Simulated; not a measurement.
All-electron atom: In IV in [Kr] 4d10. Calculated with a radial shooting solver on a logarithmic mesh with Libxc functionals: scalar-relativistic Kohn-Sham, BLYP, spin-polarised, spherical densities, point nucleus.

Local quantities along the radius. ELF = 1/(1 + alpha^2) is the electron localisation function; alpha = (tau - tau_W)/tau_unif compares the Pauli kinetic energy density with that of the uniform gas (summed over spins). tau is taken from the large components.

```
   r/bohr * ELF (the largest magnitude, 0.999, reaches the edge; | marks zero)
 0.001024 |                                                      *
 0.001182 |                                                      *
 0.001355 |                                                      *
 0.001565 |                                                      *
 0.001792 |                                                      *
  0.00207 |                                                      *
 0.002372 |                                                      *
 0.002739 |                                                      *
 0.003138 |                                                      *
 0.003624 |                                                      *
 0.004185 |                                                      *
 0.004795 |                                                      *
 0.005538 |                                                      *
 0.006345 |                                                      *
 0.007327 |                                                      *
 0.008395 |                                                      *
 0.009695 |                                                      *
  0.01111 |                                                      *
  0.01283 |                                                     *
  0.01481 |                                                     *
  0.01697 |                                                    *
   0.0196 |                                                   *
  0.02246 |                                                *
  0.02594 |                                          *
  0.02971 |                                  *
  0.03432 |                        *
  0.03932 |                  *
   0.0454 |                *
  0.05244 |                   *
  0.06008 |                         *
  0.06938 |                                 *
  0.07949 |                                      *
   0.0918 |                                         *
   0.1052 |                                       *
   0.1215 |                                  *
   0.1392 |                         *
   0.1607 |                 *
   0.1856 |                 *
   0.2126 |                        *
   0.2456 |                                  *
   0.2814 |                                        *
   0.3249 |                                         *
   0.3723 |                                      *
   0.4299 |                          *
   0.4926 |             *
   0.5688 |          *
    0.657 |                    *
   0.7527 |                                   *
   0.8692 |                                         *
   0.9959 |                                         *
     1.15 |                                      *
    1.318 |                                *
    1.522 |                       *
    1.743 |              *
    2.013 |       *
    2.325 |  *
    2.664 |*
    3.077 *
    3.525 *
    4.071 *
    4.664 *
```

On this mesh the ELF has minima near r = 0.045, 0.19, 0.57 bohr, which separate the shells, and maxima near 0.092 (0.76), 0.32 (0.77), 1.00 (0.77).

Time and hardware: the run behind this took 0.23 s of wall time on one thread (processor not recorded).
